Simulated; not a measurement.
Values are calculated unless marked as measured or tabulated.
Shift of the 1s eigenvalue on ionisation to the NIST ground configuration of the next ion, ion minus parent (eV) across the periodic table, ions of charge +1 in their NIST ground configurations, period by period with the f blocks last; some elements are not shown. Level of theory: scalar-relativistic Kohn-Sham, r2SCAN, spin-polarised, spherical densities, finite nucleus; open shells are filled with parallel spins first (spin-orbit coupling, left out, can overturn this in heavy ions); meta-GGA in the generalised Kohn-Sham scheme; Fermi nuclear charge, rms radius of each element as measured or else 0.836 A^(1/3) + 0.57 fm (a radial shooting solver on a logarithmic mesh with Libxc functionals).

Li -43.70  Be -14.45  B -17.56  C -19.85  N -22.40  O -24.78  F -26.00  Ne -28.49
Mg -11.28  Al -12.52  Si -12.18  P -13.49  S -14.75  Cl -15.44  Ar -16.74
K -17.99  Ca -8.43  Sc -8.50  Ti -8.78  V -14.26  Cr -14.98  Mn -9.80  Fe -10.08  Co -15.85  Ni -16.54  Cu -17.20  Zn -11.27  Ga -12.12  Ge -11.16  As -11.97  Se -12.75  Br -13.10  Kr -13.91
Rb -14.68  Sr -7.61  Zr -7.92  Nb -11.65  Mo -12.30  Tc -8.80  Ru -12.89  Rh -13.52  Pd -14.14  Ag -14.73  Cd -10.06  In -10.60  Sn -9.62  Sb -10.20  Te -10.75  I -10.96  Xe -11.53
Cs -12.08  Ba -6.71  Lu -8.35  Hf -5.59  Ta -8.48  W -8.74  Re -9.00  Os -9.21  Ir -9.44  Pt -12.91  Au -13.38  Hg -10.15  Tl -10.62  Pb -9.17  Bi -9.64  Po -10.08  At -10.21  Rn -10.67
Fr -11.11  Ra -6.64  Lr -8.44  Rf -10.46  Db -8.73  Sg -8.95  Bh -9.18  Hs -9.41
La -9.11  Ce -2.61  Pr -6.82  Nd -6.95  Pm -7.08  Sm -7.20  Eu -7.32  Gd -7.52  Tb -7.42  Dy -7.51  Ho -7.60  Er -7.69  Tm -7.77  Yb -7.85
Ac -6.93  Th -0.99  Pa -5.46  U -1.22  Np -2.63  Pu -7.15  Am -7.30  Cm -1.25  Bk -7.51  Cf -7.63  Es -7.74  Fm -7.85  Md -7.96  No -8.07

Timing: 208 timed runs behind this took 0.05 to 5.1 s of wall time each (median 0.28 s), on one thread (processor not recorded).
